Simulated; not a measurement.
Values are calculated unless marked as measured or tabulated.
Question: Neutral oganesson, [Rn] 5f14 6d10 7s2 7p6. Code: a radial shooting solver on a logarithmic mesh with Libxc functionals. Model: non-relativistic Kohn-Sham, exchange-only LDA, spin-polarised, spherical densities, point nucleus. Every spin shell is full or empty, so the densities are truly spherical. Functionals are evaluated on that one density, not self-consistently. Rank these exchange functionals by their error against the exact value of the orbitals, and give that value: LDA, PBE, PBEsol, RPBE, PW86, WC, AM05, SOGGA, G96, TPSS, revTPSS, SCAN, r2SCAN, Tao-Mo, MVS.

Answer: Exact: -645.552 hartree. From best to worst, with 100 (|E| - |E exact|)/|E exact| (equal figures are ties): MVS -0.02, SCAN -0.09, RPBE -0.27, r2SCAN -0.30, PBE -0.35, G96 +0.45, TPSS -0.54, PW86 -0.54, WC -0.56, Tao-Mo -0.84, revTPSS -0.90, PBEsol -1.57, SOGGA -1.57, AM05 -3.08, LDA -3.22.

The calculation behind this took 0.52 s (wall time) on one thread (processor not recorded).
